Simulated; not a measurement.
Species: Se I. Configuration: [Ar] 3d10 4s2 4p4 (the NIST ground configuration).

Method: Dirac Kohn-Sham, PBEsol, spin-unpolarised, spherical densities, point nucleus; open shells fill j = l - 1/2 first; computed with a radial shooting solver on a logarithmic mesh with Libxc functionals.

Energy parts (eV):
part                       energy
total                  -66081.731
kinetic                 67659.930
electron-nucleus      -159609.861
Hartree                 28214.226
exchange-correlation    -2346.026

Orbitals (lengths in bohr, moments of r in powers of bohr; <r^-3> diverges for s and p1/2):
orbital,occ.,eigenvalue (eV),<r^-3>,<r>
1s1/2,2,-12491.08,-,0.04410
2s1/2,2,-1605.126,-,0.1958
2p1/2,2,-1440.301,-,0.1686
2p3/2,4,-1398.592,1176,0.1724
3s1/2,2,-212.9092,-,0.5744
3p1/2,2,-156.5707,-,0.5828
3p3/2,4,-150.6970,167.1,0.5934
3d3/2,4,-53.5375,20.40,0.6283
3d5/2,6,-52.6427,19.76,0.6327
4s1/2,2,-17.2299,-,1.796
4p1/2,2,-6.7212,-,2.266
4p3/2,2,-6.3437,10.74,2.317

The highest occupied level is 4p3/2 at -6.344 eV. For comparison, the ionisation energy in NIST's Atomic Spectra Database is 9.752 eV (measured). In exact Kohn-Sham theory the highest level is minus the ionisation energy, but local and semilocal functionals leave it too shallow, through self-interaction and a potential that decays too fast; potentials with the right tail come closer. Summed over all electrons, <r^2> = 40.79 bohr^2, which gives a Langevin (diamagnetic) susceptibility term of -32.3 x 10^-6 cm^3/mol. The density falls to 0.001 e/bohr^3 at r = 4.27 bohr.

Beside tabulated values, note that spin-unpolarised runs miss the spin-polarisation part of the exchange energy of open shells.

The calculation behind this took 0.16 s on one thread (processor not recorded).
